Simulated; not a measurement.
Abridged output of a molecular run:

```
Functional definition: HF
1278 factors; integrals over basis functions are off by at most 1.2e-3 eV
mean field evaluation 1: about -23399.9353 eV, gradient 2.3e1 eV
mean field evaluation 2: about -23399.9418 eV, gradient 2.3e1 eV
mean field evaluation 4: about -23402.0465 eV, gradient 2.8e0 eV
mean field evaluation 8: about -23402.0838 eV, gradient 9.3e-2 eV
mean field evaluation 16: about -23402.0757 eV, gradient 3.3e-1 eV
mean field -23402.08390632 eV, -860.0107210549 hartree, gradient 6.8e-6 eV, S^2 0.000000; 0 other end points of the search recorded, 0 dependent functions left out
15 core orbitals not correlated: weight in the atoms' cores, before any rotation towards them, 1.000 or more for the frozen orbitals, at most 0.000 for the correlated occupied ones
reference -23402.08390632 eV, -860.0107210549 hartree; 18, 18 occupied and 88, 88 virtual orbitals, 1278 factors
second order -12.91474810 eV of doubles, -0.00000000 eV of singles
cycle   1  -14.35282464 eV  change    -1.4e0 eV  update   9.8e-2
cycle   2  -14.90903155 eV  change   -5.6e-1 eV  update   3.3e-2
cycle   3  -14.95942491 eV  change   -5.0e-2 eV  update   1.0e-2
cycle   4  -14.95592905 eV  change    3.5e-3 eV  update   3.5e-3
cycle   5  -14.95485554 eV  change    1.1e-3 eV  update   1.1e-3
cycle   6  -14.95458703 eV  change    2.7e-4 eV  update   3.4e-4
cycle   7  -14.95456830 eV  change    1.9e-5 eV  update   1.0e-4
cycle   8  -14.95459170 eV  change   -2.3e-5 eV  update   3.6e-5
perturbative correction -0.44290227 eV, -0.0162763583 hartree
Total energy: -23417.48140029 eV, -860.5765685215 hartree
```

Its atoms:

Z-matrix (Å, degrees):
```
C
Si 1 1.881
H 1 1.093 2 110.5
H 1 1.092 2 110.7 3 -119.8
H 1 1.092 2 110.9 3 120.0
Si 2 2.335 1 112.1 3 60.4
Sb 2 2.581 1 109.4 3 -177.4
H 2 1.493 1 109.6 3 -61.0
H 6 1.491 2 112.2 1 -58.5
H 6 1.489 2 109.3 1 61.5
H 6 1.488 2 110.0 1 -179.4
H 7 1.709 2 91.6 1 -166.3
H 7 1.710 2 91.0 1 -74.9
```

Question: Which basis set was used?
A. def2-TZVPPD
B. cc-pV(T+d)Z
C. def2-SVP
D. def2-TZVPP

Answer: C. It gives 121 functions.

Question: Write the keys of the input that set method, charge and spin (a neutral closed shell needs none for the last two).

Answer: 
```yaml
correlation: {method: ccsd_t}
```

Wall times of runs on this molecule (13 atoms): CCSD(T)/def2-SVP single point, 12 s; CCSD(T)/def2-TZVPP single point, 10 min. They ran on 4 threads of Arm Neoverse N1 (where recorded). Some hosts were shared with other jobs. The program was a development build.
